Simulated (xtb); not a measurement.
xtb input:

```bash
xtb mol.xyz --gfn 2 --ohess tight --chrg -1 --uhf 1
```
mol.xyz:
```
3

Mg     0.02474321     0.03417587     0.00377163
F     -0.19031796     1.26533528    -1.07481097
F      0.19770666    -1.24596620     1.11190802
```

Problem. Predict the final energy.

Solution. -10.35185 Eh (GFN2-xTB).
